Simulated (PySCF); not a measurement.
Heavy-atom effects in SMILES CC#[N]->[Au][S]C, C3H6AuNS

Geometry (Å), atoms numbered from 1 in this order:
```xyz
12

Au    0.262   -0.563   -0.930
N     0.286   -0.606    1.100
C     0.289   -0.632    2.254
C     0.292   -0.665    3.700
H     0.785   -1.583    4.051
H    -0.740   -0.647    4.079
H     0.835    0.206    4.095
S     0.269   -0.606   -3.195
C    -0.433    1.006   -3.678
H    -1.462    1.137   -3.315
H    -0.451    1.023   -4.778
H     0.183    1.848   -3.331
```

[PySCF integrals, density fitting: GIAO shieldings; PBE0/pcSseg-1 (x2c-TZVPall-2c with s functions decontracted on Au, pcSseg-1 with s functions decontracted on S), isolated molecule, Gaussian nuclear model, structure from PBE0-D3(BJ)/def2-SVP]

Equivalent atoms are averaged.

Isotropic shieldings, scalar-relativistic X2C:
```
      atoms  σ (ppm)
        Au1     6893
         S8    652.3
         N2     40.3
         C3     72.2
         C4    182.7
         C9    169.2
   H5/H6/H7    29.09
H10/H11/H12    29.31
```

Question: What does spin–orbit coupling add to each value?

Answer: 
```json
{"atoms": "Au1", "place against the nearest atom past Zn": "itself", "spin change": "+4810", "σ, full (ppm)": "11703"}
{"atoms": "S8", "place against the nearest atom past Zn": "bonded", "spin change": "+23.2", "σ, full (ppm)": "675.5"}
{"atoms": "N2", "place against the nearest atom past Zn": "bonded", "spin change": "-25.8", "σ, full (ppm)": "14.5"}
{"atoms": "C3", "place against the nearest atom past Zn": "2 bonds away", "spin change": "-3.8", "σ, full (ppm)": "68.4"}
{"atoms": "C4", "place against the nearest atom past Zn": "3 bonds away", "spin change": "-0.5", "σ, full (ppm)": "182.2"}
{"atoms": "C9", "place against the nearest atom past Zn": "2 bonds away", "spin change": "+3.0", "σ, full (ppm)": "172.1"}
{"atoms": "H5/H6/H7", "place against the nearest atom past Zn": "4 bonds away", "spin change": "+0.35", "σ, full (ppm)": "29.45"}
{"atoms": "H10/H11/H12", "place against the nearest atom past Zn": "3 bonds away", "spin change": "-0.16", "σ, full (ppm)": "29.15"}
```

Spin change: spin–orbit X2C less spin-free X2C; at a heavy nucleus it also holds the spin-dependent field terms, which shield all compounds of the element alike (a few ppm at F already). Among H and C the largest spin change is at C3 (2 bonds away): deshielded by 3.8 ppm, so its chemical shift rises against a spin-free estimate.

Question: How much does spin–orbit coupling lower the total energy, and what happens to the HOMO–LUMO gap?

Answer: With screened-nuclear spin–orbit coupling the energy falls by 512.4 eV, nearly all of it in the cores of the heavy atoms; the gap goes from 4.40 to 4.38 eV.

Of two timed runs behind this (inputs of 12 atoms), the shorter took 1.8 min of wall time and the longer 7.6 min, on one thread of Arm Neoverse V2. The hosts were shared, so the times are rough.
